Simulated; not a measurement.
Exchange energies: the exact (Fock) value of the Kohn-Sham orbitals and density-functional approximations, as 100 (|E| - |E exact|)/|E exact|, negative where the magnitude is too small. Species: U81+ [Ne] 3s1; Si2+ [Ne] 3s2; Tl3+ [Xe] 4f14 5d10. Method: non-relativistic Kohn-Sham, exchange-only PBE, spin-polarised, spherical densities, point nucleus; computed with a radial shooting solver on a logarithmic mesh with Libxc functionals. Every spin shell is full or empty, so the densities are truly spherical. Functionals are evaluated on that one density, not self-consistently.

\begin{tabular}{lrrr}
functional & U81+ & Si2+ & Tl3+ \\ \hline
exact (hartree) & -160.303 & -19.7313 & -351.435 \\
LDA & -7.79 & -8.32 & -3.80 \\
B88 & -0.21 & +0.09 & +0.05 \\
PBE & -0.82 & -0.45 & -0.36 \\
RPBE & -0.27 & +0.18 & -0.24 \\
PW91 & -0.40 & -0.04 & +0.03 \\
OPTX & +0.14 & +0.03 & +1.91 \\
AM05 & -6.77 & -7.20 & -3.60 \\
SOGGA & -3.61 & -3.61 & -1.81 \\
MS2 & -0.28 & +0.23 & -0.68 \\
TASK & -2.63 & -3.04 & -1.80 \\
MVS & -0.42 & -0.24 & +0.08 \\
\end{tabular}

Timing: 3 timed runs behind this needed 0.1 to 0.29 s of wall time each, on one thread (processor not recorded).
